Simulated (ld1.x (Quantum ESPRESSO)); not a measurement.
# Logarithmic derivatives: Te, TM semilocal

ld1.x (Quantum ESPRESSO) 7.5 input, shortened:

```
&input
   title='Te', zed=52., rel=1, dft='PBE', iswitch=3,
   config='[Kr] 4d10 5s2 5p4 5d-2'
 /
 &inputp
   pseudotype=1, tm=.true., lloc=2,
   nlcc=.true., new_core_ps=.true., rcore=1.05
 /
3
5S  1  0   2.00   0.00  1.70  1.70  0.0
5P  2  1   4.00   0.00  1.95  1.95  0.0
5D  3  2  -2.00   0.50  1.60  1.60  0.0
 &test
   configts(1)='5s2 5p4'
 /
```

The phase is arctan(r·u′/u) with u = r·R(r), unwrapped; energies in Ry, scanned from -3 to 5 Ry. A pole is an energy at which the radial function vanishes at the test radius. The pseudo phase is shifted by a multiple of π to meet the all-electron one at the reference energy, and phase errors are pseudo minus all-electron; the curves can meet again beyond the range given. Levels narrower than the energy grid can be missing from the lists of poles. n/a: not evaluated, since a narrow level or a reset projector energy made the automatic matching unsafe.

```csv
channel,radius (bohr),reference energy (Ry),"poles, all-electron","poles, pseudo",unbroken range about the reference energy with phases within 0.05 rad,phase error 1 Ry above the reference energy (rad)
s,2.15,-1.11,1.48,1.35,below 3.5,-0.004
p,2.15,-0.44,3.22,2.90,below 4.4,-0.008
d,2.15,0.50,-2.92,none,n/a,n/a
```

Phases in the s channel:

```tsv
E (Ry)	all-electron	pseudo
-3.00	1.101	1.098
-2.52	0.966	0.962
-2.04	0.691	0.686
-1.56	0.068	0.065
-1.08	-0.734	-0.734
-0.60	-1.149	-1.151
-0.12	-1.339	-1.342
0.36	-1.442	-1.448
0.84	-1.509	-1.517
1.32	-1.557	-1.568
1.80	-1.595	-1.610
2.28	-1.628	-1.648
2.76	-1.658	-1.686
3.24	-1.688	-1.728
3.72	-1.719	-1.780
4.20	-1.754	-1.854
4.68	-1.796	-1.976
```

The calculation behind this took 1.3 s on one thread (processor not recorded).
